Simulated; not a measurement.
All-electron atom: Pa in [Rn] 5f2 6d1 7s2. All-electron calculation, Dirac Kohn-Sham, PBE, spin-unpolarised, spherical densities, point nucleus; open shells fill j = l - 1/2 first. Program: a radial shooting solver on a logarithmic mesh with Libxc functionals.

X-ray form factor f0, the Fourier transform of the density (f0(0) = 91):

sin(theta)/lambda (1/angstrom),f0 (electrons)
0.05,89.196
0.1,85.122
0.15,80.561
0.2,76.099
0.25,71.831
0.3,67.827
0.4,60.768
0.5,54.832
0.6,49.712
0.8,41.329
1,34.937
1.25,28.773
1.5,23.911
2,17.446

The run behind this needed 0.28 s on one thread (processor not recorded).
